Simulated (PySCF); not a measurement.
Spectra and structures to be paired. Level of theory: TDDFT wB97X-D/def2-SVPD, vertical, gas phase, core orbitals frozen in the response (PySCF 2.14.0, density-fitted response routines). Geometries: GFN2-xTB; one conformer of each isolated species. Triplets are in the Tamm–Dancoff approximation.

A. `C=CCNC(=O)[SiH3]`
B. `COC1=C(F)[C@@H]1F`
C. `C=C=CCOC(F)F`
D. `CO[SiH2][C@H]1C[SiH2]1`
E. `C/C(F)=C/C(=O)F`

Lowest singlet levels (six at most, fewer where fewer were computed) with oscillator strengths:

1. 188 nm (f 0.025); 168 nm (f 0.146); 155 nm (f 0.006); 152 nm (f 0.012); 150 nm (f 0.012); 146 nm (f 0.069); T1 5.22 eV
2. 253 nm (f 0.003); 187 nm (f 0.189); 184 nm (f 0.075); 175 nm (f 0.079); 172 nm (f 0.185); 168 nm (f 0.166); T1 4.33 eV
3. 205 nm (f 0.000); 197 nm (f 0.001); 168 nm (f 0.016); 159 nm (f 0.196); 158 nm (f 0.144); 156 nm (f 0.835); T1 4.76 eV
4. 197 nm (f 0.050); 195 nm (f 0.226); 181 nm (f 0.028); 171 nm (f 0.029); 171 nm (f 0.003); 169 nm (f 0.003); T1 5.02 eV
5. 233 nm (f 0.000); 200 nm (f 0.460); 159 nm (f 0.001); 158 nm (f 0.015); 148 nm (f 0.038); 147 nm (f 0.001); T1 3.87 eV

Task: Which spectrum belongs to which structure?

Result: 1 = B, 2 = A, 3 = C, 4 = D, 5 = E.
- A: S1 at 4.90 eV, HOMO→LUMO (70%), HOMO→LUMO+1 (12%); Löwdin shares by element: HOMO oxygen 53%, carbon 13% or more, silicon 10%, nitrogen 7% (atoms not listed hold the other 17%); LUMO carbon 32% or more, oxygen 15%, silicon 15% (atoms not listed hold the other 38%); HOMO -8.90 and LUMO 1.41 eV.
- B: S1 at 6.61 eV, HOMO→LUMO (83%); Löwdin shares by element: HOMO carbon 46% or more, oxygen 23%, fluorine 10% or more (atoms not listed hold the other 21%); LUMO carbon 65% (atoms not listed hold the other 35%); HOMO -9.25 and LUMO 1.89 eV.
- C: S1 at 6.06 eV, HOMO-1→LUMO (61%), HOMO→LUMO+1 (28%); Löwdin shares by element: HOMO carbon 77% or more, oxygen 7% (atoms not listed hold the other 17%); LUMO carbon 75% or more (atoms not listed hold the other 25%); HOMO -10.08 and LUMO 1.43 eV.
- D: S1 at 6.29 eV, HOMO→LUMO (38%), HOMO→LUMO+1 (35%), HOMO→LUMO+2 (21%); Löwdin shares by element: HOMO carbon 50% or more, silicon 34% (atoms not listed hold the other 16%); LUMO silicon 36% or more, carbon 21% or more, hydrogen 11% or more (atoms not listed hold the other 32%); HOMO -8.65 and LUMO 1.77 eV.
- E: S1 at 5.32 eV, HOMO-1→LUMO (94%); Löwdin shares by element: HOMO carbon 61% or more, oxygen 11%, fluorine 10% or more (atoms not listed hold the other 18%); LUMO carbon 62% or more, oxygen 16% (atoms not listed hold the other 22%); HOMO -10.28 and LUMO -0.10 eV; point group Cs, 1 of its 6 listed states under f = 0.0005.

Run times: 5 timed runs behind this (TDDFT wB97X-D/def2-SVPD; inputs of 11 to 16 atoms) took 27 to 94 s of wall time each (median 45 s), on one thread of Arm Neoverse N1 or Intel Xeon Platinum 8488C (where recorded). Some hosts were shared with other jobs, which can slow a run.
